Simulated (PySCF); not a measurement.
## NQR parameters of Mo(CO)6 ([O+]#[C-]->[Mo](<-[C-]#[O+])(<-[C-]#[O+])(<-[C-]#[O+])(<-[C-]#[O+])<-[C-]#[O+], C₆MoO₆)

Geometry (Å), atoms numbered from 1 in this order:
```xyz
13

Mo    0.0021    0.0006    0.0017
C    -0.0144    0.0012    1.9815
O    -0.0330    0.0056    3.1160
C     0.0077    0.0102   -1.9778
O     0.0069    0.0228   -3.1124
C     1.9820    0.0026    0.0028
O     3.1166   -0.0031   -0.0070
C    -1.9774   -0.0138   -0.0116
O    -3.1118   -0.0279   -0.0244
C    -0.0060    1.9803    0.0075
O    -0.0115    3.1149    0.0133
C     0.0143   -1.9794    0.0027
O     0.0246   -3.1139    0.0078
```

Method: field gradients with picture change at PBE0/pcJ-1 (dyall-v2z on Mo), spin–orbit X2C-1e with SNSO screening, isolated molecule, Gaussian nuclear model, structure from GFN2-xTB; PySCF 2.14 with density-fitted X2C routines. The geometry comes from tight binding, so the shape of the complex may be an artefact.

Quadrupole moments (barn): 17O -0.02558.

Question: Give Vzz, the asymmetry η and eQq/h.

Answer: 
```csv
nucleus,atoms,Vzz (au),η,eQq/h (MHz)
17O,O3/O5/O7/O9/O11/O13,-0.301,0.00,1.81
```

Timing: the PBE0/pcJ-1 Mo:dyall-v2z NMR shielding run behind this (13 atoms in its input) needed 18 min of wall time on 2 threads of Arm Neoverse V2, with a peak memory of 3.4 GiB. The host was shared, so the time is rough.
